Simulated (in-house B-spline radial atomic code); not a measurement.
# Removing one electron from Mt77+

Closed shell [Ar] 3d10 4s2 (4p1/2)2. Computed with an all-electron radial atomic-structure program (B-spline basis): Koopmans values of Dirac-Hartree-Fock plus a diagonal self-energy, in second order or with its direct term screened (direct RPA, with the hole-particle interaction, or full time-dependent Hartree-Fock), linearised in energy; no-pair Dirac-Coulomb Hamiltonian, finite nucleus. Shifts add to the Koopmans value (the ΔSCF shift is orbital relaxation alone); the final value takes TDHF screening with Breit and QED.

The shells are closed in jj coupling only; the real ground state mixes other jj configurations.

Command:
```bash
python run_mb.py task.json out
```
Settings (nuclear radius in fm, box in bohr, cutoff in hartree; a minus after a letter marks j = l - 1/2):
```
basis_form          2
Z                   109
core_configuration  [Ar] 3d10 4s2 4p-2
rms_radius          6.01962
mass_number         277
speed_of_light      137.036
box_radius          1.886
lmax                7
intervals           55
virtual_cutoff      47524.0
```

Run time, properties included: 28 s on 1 thread of Arm Neoverse V1 (shared host).

Energies in eV:

| subshell | Koopmans | ΔSCF shift | second order | direct RPA | hole-particle | TDHF | Breit + QED | final |
| --- | --- | --- | --- | --- | --- | --- | --- | --- |
| 4p1/2 | 7053.20 | -0.668 | ? | ? | ? | ? | ? | ? |
| 4s1/2 | 7255.60 | -0.602 | 1.132 | 1.184 | 1.114 | 1.128 | -17.544 | 7239.18 |

**Question.** What does the self-energy do to 4p1/2?

**Answer.** It shifts the removal energy by 1.541 eV in second order, 1.506 with direct RPA, 1.515 with the hole-particle term and 1.535 with TDHF screening (quasi-particle weight 0.999); Breit and QED add -17.734 eV. The final value is 7037.00 eV, against 7030 ± 120 eV (NIST, tabulated theory).
